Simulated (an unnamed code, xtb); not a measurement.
**CH5AlOTe: which of two isomers lies lower**

Structure I: `[CH3][Al]([OH])[TeH]`, a singlet. Structure II: `C[Te][AlH][OH]`, a singlet. Both are isolated molecules in the gas phase, relaxed with r2SCAN-D4/def2-SVP; the shapes shown needn't be the lowest conformers.

I (Å):

```xyz
9

C    -2.1978    0.6620    0.6893
Al   -0.6094   -0.3900    0.3239
O     0.6404    0.3286   -0.5859
Te   -0.4007   -2.7789    1.1860
H    -2.6352    1.0377   -0.2515
H     1.4838   -0.0479   -0.8481
H     1.1129   -2.9317    0.5037
H    -2.9806    0.1044    1.2271
H    -1.9406    1.5480    1.2949
```

II (Å):

```yaml
atoms:
  - { symbol: C, position_ang: [-1.9791, 0.7028, -2.9869] }
  - { symbol: Al, position_ang: [-2.4015, -2.2052, -1.2230] }
  - { symbol: O, position_ang: [-0.7115, -1.9608, -1.3241] }
  - { symbol: Te, position_ang: [-3.7527, -0.4150, -2.3525] }
  - { symbol: H, position_ang: [-1.9925, 0.7596, -4.0820] }
  - { symbol: H, position_ang: [-2.0394, 1.7052, -2.5461] }
  - { symbol: H, position_ang: [-1.0840, 0.1754, -2.6349] }
  - { symbol: H, position_ang: [-3.0372, -3.4525, -0.4805] }
  - { symbol: H, position_ang: [-0.0266, -2.5277, -0.9592] }
```

Runs give these differences E(II) − E(I): GFN2-xTB −13.6 kJ/mol; HF/STO-3G +60.6 kJ/mol (at GFN2-xTB geometries); r2SCAN-D4/def2-SVP//GFN2-xTB +70.4 kJ/mol.

Which of the two would you expect CCSD(T)/def2-SVP + ΔMP2/def2-TZVPP electronic energies to favour?

Structure I; the calculation gives E(II) − E(I) = +46.6 kJ/mol.

Level by level:

| level | geometry | E(II) − E(I) (kJ/mol) | departure from the last row (kJ/mol) | job, with rough time for the two |
| --- | --- | --- | --- | --- |
| GFN2-xTB | GFN2-xTB | −13.6 | −60.2 | optimisation |
| HF/STO-3G | GFN2-xTB | +60.6 | +14.0 | single point, 0.62 s |
| r2SCAN-D4/def2-SVP//GFN2-xTB | GFN2-xTB | +70.4 | +23.8 | single point, 2.3 s |
| r2SCAN-D4/def2-SVP | r2SCAN-D4/def2-SVP | +55.0 | +8.4 | optimisation, 64 s |
| HF/def2-SVP | r2SCAN-D4/def2-SVP | +54.3 | +7.7 | part of the CCSD(T) run |
| MP2/def2-SVP | r2SCAN-D4/def2-SVP | +52.6 | +6.0 | part of the CCSD(T) run |
| CCSD(T)/def2-SVP | r2SCAN-D4/def2-SVP | +51.9 | +5.3 | single point |
| CCSD(T)/def2-SVP + ΔMP2/def2-TZVPP | r2SCAN-D4/def2-SVP | +46.6 |  | single point, 22 s |

As drawn, II has 1 C–Te, 1 Al–H in place of 1 C–Al, 1 Te–H.

GFN2-xTB puts the two in the other order. The largest departure from CCSD(T)/def2-SVP + ΔMP2/def2-TZVPP is that of GFN2-xTB, 60.2 kJ/mol. The last row adds to CCSD(T) the change of the MP2 difference between the two basis sets, here −5.3 kJ/mol.

With harmonic frequencies from r2SCAN-D4/def2-SVP (ideal gas, rigid rotor, one conformer each, 298.15 K, 1 atm): on the last row, ΔE + ΔZPE = +50.8 kJ/mol. A mode under 50 cm⁻¹ makes harmonic enthalpies and free energies unreliable, so none is given.

The correlated steps freeze 11 core orbitals; the filled d shell of Te is correlated, in a basis made for valence electrons. Atoms past krypton carry core potentials in the def2 sets, other sets are all-electron and non-relativistic, and no spin–orbit term is included. Run with the unnamed code, xtb 6.7.1; the last row on 2 threads of Intel(R) Xeon(R) 6975P-C (Granite Rapids) on a shared host.
